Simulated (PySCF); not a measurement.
Species: Zr(CCH)4, C8H4Zr (singlet state).
Structure used (PBE0-D3(BJ)/def2-SVP), in Å, numbered top down from 1:
```
atom  x, y, z in Å
Zr1   -0.0240    0.0010    0.0019
C2     0.0099   -0.0113    2.1721
C3     0.0435   -0.0186    3.3996
H4     0.0762   -0.0256    4.4764
C5     2.0186   -0.0110   -0.7273
C6     3.1767   -0.0179   -1.1356
H7     4.1933   -0.0262   -1.4922
C8    -1.0379    1.7849   -0.7092
C9    -1.5996    2.8010   -1.1094
H10   -2.0916    3.6922   -1.4619
C11   -1.0415   -1.7727   -0.7268
C12   -1.6012   -2.7814   -1.1481
H13   -2.0917   -3.6666   -1.5173
```

Method used: PBE0-D3(BJ)/def2-SVP geometry optimisation, gas phase, def2 core potentials past Kr (PySCF 2.14.0).

(1) Which atoms are bound to Zr1, and at what distances?

(2) List the angles at Zr1.

(3) What is the shape at Zr1?

(4) What are the other bond lengths?

(5) Give some angles away from the centre.

Results:

(1) 4 atoms: C5 2.169 Å, C2 2.170 Å, C11 2.171 Å, C8 2.172 Å. The nearest atom not counted as bound is C6, at 3.40 Å (others tie with it).

(2) 
```
     angle  degrees  distance of the outer atoms (Å)
C8–Zr1–C11    110.0                             3.56
 C2–Zr1–C8    109.8                             3.55
C2–Zr1–C11    109.8                             3.55
 C5–Zr1–C8    109.5                             3.55
C5–Zr1–C11    108.9                             3.53
 C2–Zr1–C5    108.7                             3.53
```

(3) Tetrahedral: angles from 108.7° to 110.0°; τ4 = (360° − α − β)/141° = 0.99 with α and β the two widest (0 for a square, 1 for a tetrahedron).

(4) C2–C3 and 3 like bonds 1.228 Å. (A selection.)

(5) Zr1–C2–C3 179.3°.

Charge 0, singlet. Whether it is a minimum is left open (no frequencies).

The PBE0-D3(BJ)/def2-SVP geometry optimisation behind this (13 atoms in its input) took 4.3 min on one thread of Arm Neoverse N1, with a peak memory of 0.64 GiB. The host was shared with other jobs.
